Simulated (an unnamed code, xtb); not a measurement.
# Ligand exchange: SnH2(CH3)2 + BH(OH)2 → SnH(CH3)2(OH) + BH2(OH)

Gas-phase species: SnH2(CH3)2, singlet; BH(OH)2, singlet; SnH(CH3)2(OH), singlet; BH2(OH), singlet. The partners trade H for OH: Sn–H and B–OH bonds give way to Sn–OH and B–H.

Shapes, held fixed at every level: PBE0-D4/def2-TZVP. Flexible molecules stand in one conformer, not always the lowest. Programs: unnamed code, xtb 6.7.1. The zero-point and thermal change to 298 K, harmonic and unscaled (PBE0-D4/def2-TZVP), is +0.2 kJ/mol.

```json
{"level": "GFN1-xTB", "kind": "semi-empirical", "ΔH(298 K) (kJ/mol)": "+157.0", "less CCSD(T)/def2-TZVPP": "+47.1"}
{"level": "SPW92/def2-TZVPP", "kind": "LDA", "ΔH(298 K) (kJ/mol)": "+130.5", "less CCSD(T)/def2-TZVPP": "+20.6"}
{"level": "BHLYP-D4/def2-TZVPP", "kind": "global hybrid", "ΔH(298 K) (kJ/mol)": "+112.5", "less CCSD(T)/def2-TZVPP": "+2.6"}
{"level": "PBE0-D4/def2-TZVPP", "kind": "global hybrid", "ΔH(298 K) (kJ/mol)": "+115.1", "less CCSD(T)/def2-TZVPP": "+5.2"}
{"level": "r2SCAN0-D4/def2-TZVPP", "kind": "global hybrid", "ΔH(298 K) (kJ/mol)": "+117.6", "less CCSD(T)/def2-TZVPP": "+7.7"}
{"level": "B2PLYP/def2-TZVPP", "kind": "double hybrid", "ΔH(298 K) (kJ/mol)": "+107.7", "less CCSD(T)/def2-TZVPP": "-2.2"}
{"level": "CCSD/def2-TZVPP", "kind": "coupled cluster or CI", "ΔH(298 K) (kJ/mol)": "+111.5", "less CCSD(T)/def2-TZVPP": "+1.6"}
{"level": "CCSD(T)/def2-TZVPP", "kind": "coupled cluster or CI", "ΔH(298 K) (kJ/mol)": "+109.9", "less CCSD(T)/def2-TZVPP": "0.0"}
```

The highest level, CCSD(T)/def2-TZVPP, gives ΔH(298 K) = +109.9 kJ/mol; the levels span +107.7 to +157.0. The column of differences is taken from that level and isn't an error. No measured value is set beside it here. For atoms past krypton def2 sets carry core potentials with scalar relativity. Outer-core shells of Sn are correlated, in sets that cover them unevenly.

Run times: PBE0-D4/def2-TZVP vibrational analysis in the unnamed code (4 runs), 11 s to 3.1 min each on 2 to 4 threads. The times give a sense of scale. Some hosts were shared with other jobs. The unnamed code was a development build.
